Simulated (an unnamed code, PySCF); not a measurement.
Molecule: H2F2, charge 0, multiplicity 1. 
Coordinates optimised at B3LYP-D3(BJ)/def2-TZVP (unnamed code):
SMILES: F.F
```xyz
4

F      0.0522    -0.1126    -1.4136
H     -0.0002    -0.2197    -0.4895
F     -0.0549     0.0342     1.2965
H      0.0239     0.9251     1.5435
```
Charge 0, spin multiplicity 1.

Total electronic energies in hartree. Correlated levels leave the core frozen unless marked. Spin-orbit coupling is left out. Non-relativistic. FCI takes restricted orbitals. Basis-set limits of correlation are two-point, X^-3; Hartree-Fock from the larger set.

| level | program | energy (Eh) |
|---|---|---|
| HF/aug-cc-pVDZ | unnamed code | -200.07196 |
| SVWN5/def2-TZVPD | unnamed code | (withheld) |
| revPBE-D3(BJ)/def2-TZVPD | unnamed code + dftd3 | (withheld) |
| TPSS-D4/def2-TZVPD | PySCF + dftd4 | -200.99679 |
| BHLYP-D4/def2-TZVPD | unnamed code + dftd4 | -200.91208 |
| M06-2X/def2-TZVPD | PySCF | (withheld) |
| CAM-B3LYP-D4/def2-TZVPD | unnamed code + dftd4 | -200.94554 |
| LC-wPBE-D4/def2-TZVPD | unnamed code + dftd4 | -200.88989 |
| MP2/6-31G | unnamed code | -200.23573 |
| MP2/def2-SVPD | unnamed code | -200.32472 |
| SCS-MP2/6-31G | unnamed code | -200.23025 |
| SCS-MP2/cc-pVDZ | unnamed code | -200.44075 |
| SCS-MP2/aug-cc-pVQZ | unnamed code | -200.73857 |
| CCSD/aug-cc-pVTZ | unnamed code | -200.69130 |
| CCSD/def2-QZVPPD | unnamed code | -200.74190 |
| CCSD/CBS(aug-cc-pVTZ,aug-cc-pVQZ) | unnamed code | -200.7736 |
| CCSD/CBS(def2-TZVPPD,def2-QZVPPD) | unnamed code | -200.7742 |
| CCSD(T)/cc-pVDZ | unnamed code | -200.46716 |
| CCSD(T)/aug-cc-pVTZ | unnamed code | -200.70676 |
| CCSD(T)/def2-TZVPP | unnamed code | -200.69649 |
| CCSD(T)/def2-QZVPPD | unnamed code | -200.75843 |
| FCI/STO-3G | unnamed code | -197.20419 |
| CCSD(T)/CBS(aug-cc-pVTZ,aug-cc-pVQZ) | unnamed code | -200.7917 |

Problem. Some entries are withheld; supply them.

Solution. 
- SVWN5/def2-TZVPD, energy (Eh): -199.69979
- revPBE-D3(BJ)/def2-TZVPD, energy (Eh): -200.92581
- M06-2X/def2-TZVPD, energy (Eh): -200.91476
